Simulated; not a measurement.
`F[SiH]([SeH])O[SiH3]` + HCl → `F[SiH](Cl)O[SiH3]` + H₂Se at 400 K and 1 bar (ligand exchange at the Si–Se bond).

Gas-phase electronic energies from the program, PBE0-D4/def2-TZVP geometries. CCSD(T)/CBS adds triple-zeta CCSD(T) − MP2 to the extrapolated MP2 energy (def2 sets, frozen cores). This one scheme is used for every species. For Se outer-core shells are correlated without core-valence functions, which leaves a few kJ/mol of doubt a bond. Scalar relativity is left out up to krypton. One conformer a species, not always the lowest.

```
               species  CCSD(T)/CBS energy (Eh)  H − E (kJ/mol)  S (J/(mol·K))
`F[SiH]([SeH])O[SiH3]`              -3157.02257           171.4          444.4
                   HCl               -460.38127            29.6          195.4
   `F[SiH](Cl)O[SiH3]`              -1215.52253           150.0          418.5
                  H₂Se              -2401.89790            49.4          229.5
```

H − E and S are ideal-gas, rigid-rotor, harmonic terms from PBE0-D4/def2-TZVP, for one conformer and one mirror image of each species. 1 Eh = 2625.50 kJ/mol, R = 8.31446 J/(mol·K).

Task: By hand: ΔE, ΔH, ΔS and ΔG.

Result: ΔE = (-1215.52253) + (-2401.89790) − (-3157.02257) − (-460.38127) = -0.01659 Eh = -43.6 kJ/mol. Δ(H − E) = 150.0 + 49.4 − 171.4 − 29.6 = -1.6, so ΔH = -45.2 kJ/mol. ΔS = 418.5 + 229.5 − 444.4 − 195.4 = 8.2 J/(mol·K). ΔG = -45.2 − 400 × (8.2)/1000 = -48.5 kJ/mol.

Task: By hand: the equilibrium constant, and the temperature at which ΔG would vanish if ΔH and ΔS stayed fixed.

Result: log₁₀ K = −ΔG/(RT ln 10) = 6.3. ΔH and −TΔS have one sign here, so there is no such temperature.

The number of gas molecules stays the same, so ΔS is small and ΔH decides. A doubt of 5 kJ/mol in ΔE shifts log₁₀ K by 0.7 here. Other conformers and mirror images would add mixing entropy, several J/(mol·K) or more a flexible species. Modes under 60 cm⁻¹, often nearly free rotors, make the harmonic entropy too high. These are equilibria of isolated gas molecules and say nothing of rates. Largest T1 diagnostic: 0.011 (customary marks: 0.02 for closed shells, 0.045 for open ones).

ΔS is within the doubt of such terms, so its sign, and with it that verdict, could turn.

Wall-clock times of runs on species here (2 to 10 atoms): PBE0-D4/def2-TZVP relaxation (4 runs), 0.65 s to 2.9 min each; PBE0-D4/def2-TZVP vibrational analysis (4 runs), 1.5 s to 2.3 min each. They ran on 2 to 4 threads of AMD EPYC 7R13 or Arm Neoverse V2 (where recorded). Some hosts were shared, so the times are rough. The program was a development build.
